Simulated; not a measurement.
Reactions of C2H4O2Si, SMILES `O=C1C[SiH]1O`.

Calculated with an electronic-structure code (gas phase, PBE0-D4/def2-TZVP geometries, no zero-point term in ΔE). CCSD(T)/CBS adds triple-zeta CCSD(T) − MP2 to the extrapolated MP2 energy (def2 sets, frozen cores). This one scheme is used for every species, atoms too. DFT in def2-TZVPP. No spin–orbit coupling; open shells (•) take unrestricted orbitals. Spin–orbit coupling would lower the free atoms: a little for C, O, Si. Elements past krypton have def2 core potentials. Bonds to In are less sure, by a few kJ/mol each and by 10 to 20 or more in all where they break to atoms, as the def2 sets lack core-valence functions. Each species was taken in one conformer, which may not be the lowest.

| reaction | PBE-D4 (kcal/mol) |
| --- | --- |
| `O=C1C[SiH]1O` + SiH₄ → `O=C1C[SiH]1[SiH3]` + H₂O | 14.0 |
| `O=C1C[SiH]1O` + `O[SiH3]` → `O=C1C[SiH]1[SiH2]O` + H₂O | 14.8 |
| `O=C1C[SiH]1O` → 2 C• + 4 H• + 2 O• + Si• | 887.5 |
| `O=C1C[SiH]1O` → `O=C1CO[SiH2]1` | -2.0 |
| `O=C1C[SiH]1O` + `O[SiH2][SiH2][SiH2]F` → `O=C1C[SiH]1[SiH2]O` + `O[SiH2][SiH2]F` | 2.9 |
| `O=C1C[SiH]1O` + H₂ → `O=C1C[SiH2]1` + H₂O | 16.0 |
| `O=C1C[SiH]1O` + `[CH3][In]([F])[SiH3]` → `O=C1C[SiH2]1` + `O[CH2][In]([F])[SiH3]` | 46.3 |

Q: Give the CCSD(T)/CBS values in the same order. (An estimate is asked.)

A: The calculation gave: 17.5, 18.8, 857.1, -4.6, 1.9, 15.9, 50.8 kcal/mol.

Largest T1 diagnostic: 0.017, for `O=C1C[SiH]1[SiH3]`.

Wall times of runs on species here (2 to 12 atoms): PBE-D4/def2-TZVPP single point (13 runs), 0.1 to 3.7 s each; PBE0-D4/def2-TZVP vibrational analysis (9 runs), 0.15 s to 3.1 min each. They ran on 2 to 4 threads of various AMD EPYC and Arm Neoverse processors (where recorded). Some hosts were shared, so the times are rough. The program was a development build.
